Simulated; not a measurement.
Species: Db II. Configuration: [Rn] 5f14 6d1 7s2 7p1 (not the ground configuration). Calculated with a radial shooting solver on a logarithmic mesh with Libxc functionals: scalar-relativistic Kohn-Sham, B86b exchange with PBE correlation, spin-polarised, spherical densities, point nucleus; open shells are filled with parallel spins first (spin-orbit coupling, left out, can overturn this in heavy ions).

Local quantities along the radius. ELF = 1/(1 + alpha^2) is the electron localisation function; alpha = (tau - tau_W)/tau_unif compares the Pauli kinetic energy density with that of the uniform gas (summed over spins); 4 pi r^2 rho is in e/bohr; -r V(r) is the screened charge that the Kohn-Sham potential of spin up presents (atomic units); r v_xc is r times the local exchange-correlation potential of spin up (hartree bohr). tau is taken from the large components.

r (bohr),ELF,alpha,4 pi r^2 rho,-r V(r),r v_xc
0.0007768,1.000,0.01539,36.00,104.4,-0.1838
0.00107,1.000,0.01923,50.89,104.2,-0.2097
0.001473,0.999,0.02510,70.20,103.8,-0.2429
0.002045,0.999,0.03503,94.27,103.4,-0.2848
0.002816,0.997,0.05242,120.0,102.7,-0.3324
0.003879,0.993,0.08668,143.5,101.9,-0.3835
0.005384,0.974,0.1650,158.4,100.7,-0.4341
0.007415,0.889,0.3525,158.1,99.28,-0.4748
0.01029,0.606,0.8069,144.8,97.32,-0.5040
0.01418,0.347,1.372,136.5,94.84,-0.5270
0.01952,0.425,1.163,155.9,91.72,-0.6108
0.0271,0.693,0.6658,199.3,87.73,-0.7750
0.03732,0.730,0.6076,213.6,82.89,-0.8797
0.0518,0.442,1.123,179.8,76.87,-0.8888
0.07134,0.411,1.197,179.0,69.98,-0.9782
0.09825,0.689,0.6719,212.5,62.18,-1.220
0.1364,0.487,1.026,166.7,53.31,-1.209
0.1878,0.409,1.203,144.4,44.22,-1.270
0.2587,0.708,0.6416,156.7,35.25,-1.534
0.3591,0.396,1.234,84.02,26.71,-1.321
0.4945,0.471,1.060,60.92,19.41,-1.363
0.6864,0.613,0.7942,53.07,12.96,-1.489
0.9453,0.475,1.050,30.04,8.262,-1.361
1.302,0.501,0.9978,14.92,5.311,-1.240
1.807,0.311,1.487,5.391,3.511,-1.006
2.489,0.254,1.712,2.162,2.554,-0.8760
3.427,0.547,0.9109,1.084,2.095,-0.8706
4.758,0.394,1.239,0.3222,1.674,-0.6316
6.552,0.089,3.208,0.04672,1.454,-0.4503
9.095,0.003,16.93,0.002284,1.260,-0.2600

On this mesh the ELF has minima near r = 0.017, 0.061, 0.16, 0.42, 0.95, 2.1 bohr, which separate the shells, and maxima near 0.032 (0.75), 0.098 (0.69), 0.26 (0.71), 0.58 (0.63), 1.3 (0.50), 3.4 (0.55).

Timing: the run behind this needed 0.6 s of wall time on one thread (processor not recorded).
